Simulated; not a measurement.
A set of 12 reactions (redistribution), with CCSD(T)/CBS values in kJ/mol:

```json
{"reaction": "`[NH2][Zr]([NH2])([Cl])[Cl]` + `[CH3][Ge]([F])([F])[Br]` → `[CH3][Zr]([NH2])([NH2])[Cl]` + `[F][Ge]([F])([Cl])[Br]`", "ΔE": "168.9"}
{"reaction": "`[SiH2]` + `C[CH2][InH][CH](C)C` → `CC(C)[SiH]` + `C[CH2][InH2]`", "ΔE": "-19.2"}
{"reaction": "`[SiH3][N]([SiH3])[AlH][Cl]` + `OBCO` → `O[CH2][AlH][Cl]` + `OBN([SiH3])[SiH3]`", "ΔE": "24.1"}
{"reaction": "`C[SiH2]CF` + `C[O][Sb]([F])[F]` → `C[SiH](F)CF` + `C[O][SbH][F]`", "ΔE": "-41.9"}
{"reaction": "`O[SiH2]/C=C\\[SiH](O)O` + `O[SiH3]` → `O[SiH](O)[SiH3]` + `O/C=C/[SiH2]O`", "ΔE": "152.3"}
{"reaction": "`[NH2][GeH2][Si](N)(O)O` + `O=CB(O)O` → `[NH2][GeH2][B](O)O` + `N[Si](O)(O)C=O`", "ΔE": "34.7"}
{"reaction": "`C[SiH](O)Cl` + `[CH3][In]([SH])[Br]` → `C[Si](O)(S)Cl` + `[CH3][InH][Br]`", "ΔE": "29.4"}
{"reaction": "`[OH][SnH]([F])[F]` + `FC(F)(F)[O][SnH3]` → `[F][SnH]([F])[O]C(F)(F)F` + `[OH][SnH3]`", "ΔE": "30.0"}
{"reaction": "`C=C(C)B(F)Cl` + `[CH3][Sc]([CH3])[F]` → `C=C(C)B(C)F` + `[CH3][Sc]([F])[Cl]`", "ΔE": "-153.4"}
{"reaction": "`C#[C][AlH][NH2]` + `[CH3][In]([F])[F]` → `C#[C][AlH][CH3]` + `[NH2][In]([F])[F]`", "ΔE": "94.4"}
{"reaction": "`C=C[SiH](F)N[SiH2]F` + `CO[SiH2]O[SiH3]` → `C=C[SiH](F)O[SiH3]` + `CO[SiH2]N[SiH2]F`", "ΔE": "3.8"}
{"reaction": "`[OH][Al]([Cl])[Br]` + `C[CH2][GaH][NH2]` → `C[CH2][Al]([Cl])[Br]` + `[NH2][GaH][OH]`", "ΔE": "61.6"}
```

Program: an electronic-structure code. Geometries: PBE0-D4/def2-TZVP. ΔE: electronic, gas phase. CBS: MP2 limit from def2 TZ/QZ plus the TZ coupled-cluster correction, frozen cores. This one scheme is used for every species. Double bonds are as drawn, so ΔE can hold a change between cis and trans. DFT in def2-TZVPP. B3LYP here is the variant with VWN-RPA as its local correlation; programs differ in this. Elements past krypton have def2 core potentials. For Br, Ga, Ge, In, Sb, Sc, Sn, Zr outer-core shells are correlated without core-valence functions, which leaves a few kJ/mol of doubt a bond. Scalar relativity is left out up to krypton. Each species was taken in one conformer, which may not be the lowest.

Question: Give the mean, mean absolute and largest difference (level minus CCSD(T)/CBS, kJ/mol) for: PBE-D4, r2SCAN-D4, PBE0-D4, ωB97X-V, PBE, r2SCAN, PBE0, B3LYP, HF/def2-TZVPP, MP2/def2-TZVPP, CCSD/def2-TZVPP, HF/def2-QZVPP, HF/CBS(def2), CCSD/CBS(def2). (Estimate.)

Answer: Computed: 
```
          level  mean  mean absolute  largest
         PBE-D4  -6.3            9.4    -35.4
      r2SCAN-D4  -4.4            5.6    -25.4
        PBE0-D4  -5.7            6.7    -25.8
        ωB97X-V  -3.9            4.6    -14.8
            PBE  -7.1            9.7    -41.6
         r2SCAN  -4.7            5.8    -26.6
           PBE0  -6.5            7.2    -31.3
          B3LYP  -3.3            4.9    -18.0
  HF/def2-TZVPP  -2.4            5.3    -18.7
 MP2/def2-TZVPP   0.1            2.6      7.7
CCSD/def2-TZVPP  -1.5            2.4    -11.5
  HF/def2-QZVPP  -2.1            5.0    -18.9
   HF/CBS(def2)  -2.1            5.0    -18.9
 CCSD/CBS(def2)   0.1            1.1      3.2
```

The largest T1 diagnostic in the set is 0.016, for `[NH2][In]([F])[F]` (customary mark 0.02).

CCSD(T)/CBS is a level of theory with its own doubt, and the functionals carry their triple-zeta basis error, so these figures describe this set and don't rank the functionals.

Wall times of runs on species here (3 to 19 atoms): PBE-D4/def2-TZVPP single point (48 runs), 0.3 to 20 s each on 2 to 4 threads, plus one NVIDIA H100 GPU for 9 of the runs; r2SCAN-D4/def2-TZVPP single point (48 runs), 0.55 to 27 s each on 2 to 4 threads, plus one NVIDIA H100 GPU for 9 of the runs; wB97X-V/def2-TZVPP single point (48 runs), 0.7 to 38 s each on 2 to 4 threads, plus one NVIDIA H100 GPU for 9 of the runs; CCSD(T)/def2-QZVPP single point (4 runs), 2.1 s to 1.9 min each on 2 to 4 threads, plus one NVIDIA H100 GPU for 2 of the runs; PBE0-D4/def2-TZVP relaxation (48 runs), 1.3 s to 7.8 min each on 2 to 4 threads, plus one NVIDIA H100 GPU for 10 of the runs; PBE0-D4/def2-TZVP vibrational analysis (38 runs), 0.9 s to 6.9 min each on 2 to 4 threads, plus one NVIDIA H100 GPU for 4 of the runs. They ran on various AMD EPYC, Arm Neoverse and Intel Xeon processors (where recorded). Some hosts and some GPUs were shared, so the times are rough. The program was a development build.
